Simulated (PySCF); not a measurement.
## NMR parameters of [W(SMe)(CO)5]-

[W(SMe)(CO)5]-, [C6H3O5SW]-.

Bonds: W1-S2, W1-C7, W1-C9, W1-C11, W1-C13, W1-C15, S2-C3, C7-O8, C9-O10, C11-O12, C13-O14, C15-O16. C3 carries H4, H5, H6.

Total charge -1.

GIAO calculations in PySCF 2.14.0 with density-fitted response routines on the PBE0-D3(BJ)/def2-SVP structure: isolated species, scalar relativity only through the core potential, equivalent atoms averaged; basis pcSseg-1 (def2-TZVP on W).

(1) Give the isotropic shieldings (ppm) with B3LYP, PBE0.

(2) And the chemical shifts, against references computed in the same way?

(3) Which part of the shielding of S2 depends on the functional?

Results:

(1) 
| atoms | environment | B3LYP | PBE0 |
| --- | --- | --- | --- |
| S2 | sulfur bonded to C, W | 785 | 827 |
| O10/O12/O14/O16 | oxygen bonded to C | -69.2 | -67.6 |
| O8 | oxygen bonded to C | -67.8 | -63.7 |
| C7 | carbon bonded to O, W | -47.1 | -40.6 |
| C9/C11/C13/C15 | carbon bonded to O, W | -42.0 | -36.7 |
| C3 | carbon bonded to S, 3 H | 156.7 | 162.8 |
| H4/H5/H6 | hydrogen on a carbon bonded to S | 29.72 | 29.64 |
| HOMO–LUMO gap (eV) | – | 3.15 | 3.53 |

(2) 
```
          atoms  nucleus, reference  B3LYP   PBE0
             S2            ³³S, CS2   -300   -331
O10/O12/O14/O16            ¹⁷O, H2O  403.2  402.2
             O8            ¹⁷O, H2O  401.8  398.3
             C7            ¹³C, TMS  226.3  225.0
 C9/C11/C13/C15            ¹³C, TMS  221.2  221.1
             C3            ¹³C, TMS   22.5   21.6
       H4/H5/H6             ¹H, TMS   1.66   1.63
```

(3) Diamagnetic: B3LYP 1059, PBE0 1058 ppm; paramagnetic: B3LYP -273, PBE0 -231 ppm. The diamagnetic part, set mainly by inner electrons, hardly moves; the paramagnetic part goes with low-lying magnetically allowed excitations and carries the spread.

W is described by an effective core potential, so it has no shielding of its own here; spin–orbit effects on the atoms bonded to it, which can be large, are absent, and the values of these neighbours are rough. Unscaled 17O shifts of doubly bonded oxygen tend to come out too high, by tens of ppm or more. Experimental scales use liquid or dissolved standards, which lie at an offset from isolated H2O (liquid H2O: subtract about 36 ppm).

Wall time of the runs with 16 atoms in the input: B3LYP/pcSseg-1 W:def2-TZVP NMR shielding, 2.6 min; PBE0/pcSseg-1 W:def2-TZVP NMR shielding, 3.9 min. They ran on one thread of AMD EPYC. Each time covers all that its run computed. The hosts were shared with other jobs, which can slow a run.
